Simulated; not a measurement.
CH8GeSSi can be A, `C[S][GeH2][SiH3]`, or B, `C[SiH2][GeH2][SH]`.

Gas-phase electronic energies from the program, PBE0-D4/def2-TZVP geometries. CBS: MP2 limit from def2 TZ/QZ plus the TZ coupled-cluster correction, frozen cores. Functionals use def2-TZVPP. B3LYP here is the variant with VWN-RPA as its local correlation; programs differ in this. For Ge outer-core shells are correlated without core-valence functions, which leaves a few kJ/mol of doubt a bond. Scalar relativity is left out up to krypton. Each species was taken in one conformer, which may not be the lowest.

A:

```xyz
12

C    -0.887   -0.443    1.900
S     0.565   -1.351    1.306
Ge    0.368   -0.973   -0.875
Si    0.716    1.341   -1.331
H    -0.820    0.620    1.667
H    -0.907   -0.561    2.983
H    -1.807   -0.855    1.485
H    -1.032   -1.434   -1.333
H     1.438   -1.853   -1.541
H     2.125    1.698   -1.025
H    -0.186    2.160   -0.478
H     0.427    1.651   -2.758
```

B:

Z-matrix (Å, degrees):
```
C
Si 1 1.871
H 1 1.092 2 110.7
H 1 1.092 2 110.9 3 -120.3
H 1 1.092 2 110.1 3 119.5
Ge 2 2.381 1 109.7 3 -64.7
H 2 1.490 1 110.9 3 177.5
H 2 1.490 1 111.4 3 57.2
S 6 2.240 2 107.7 1 -56.7
H 6 1.539 2 113.1 1 56.6
H 6 1.542 2 114.2 1 -178.6
H 9 1.343 6 94.5 2 -55.9
```

Problem. Which is lower in electronic energy at CCSD(T)/CBS, and by how much? (Best estimate.)

Solution. The program gave: B, by 54.8 kJ/mol.

Problem. Give E(B) − E(A) in kJ/mol with MP2/def2-TZVPP, PBE-D4, CCSD/def2-TZVPP, r2SCAN-D4, B3LYP-D4, HF/def2-TZVPP, PBE0-D4. (An estimate is asked.)

Solution. The program gave: MP2/def2-TZVPP -56.9, PBE-D4 -53.0, CCSD/def2-TZVPP -56.8, r2SCAN-D4 -56.9, B3LYP-D4 -53.6, HF/def2-TZVPP -54.2, PBE0-D4 -55.1. None reverses the order clearly.

Largest T1 diagnostic: 0.011.

Wall-clock times of runs on species here (12 atoms): PBE-D4/def2-TZVPP single point (2 runs), 3.2 to 3.4 s each; PBE0-D4/def2-TZVPP single point (2 runs), 4.4 to 5.5 s each; r2SCAN-D4/def2-TZVPP single point (2 runs), 5.5 to 7 s each; B3LYP-D4/def2-TZVPP single point (2 runs), 6.5 to 8 s each; PBE0-D4/def2-TZVP relaxation (2 runs), 42 to 46 s each; CCSD(T)/def2-TZVPP single point (2 runs), 3 to 5.3 min each. They ran on 4 threads of Arm Neoverse V1 or Intel Xeon at 2.8 GHz. The hosts were shared with other jobs. The program was a development build.
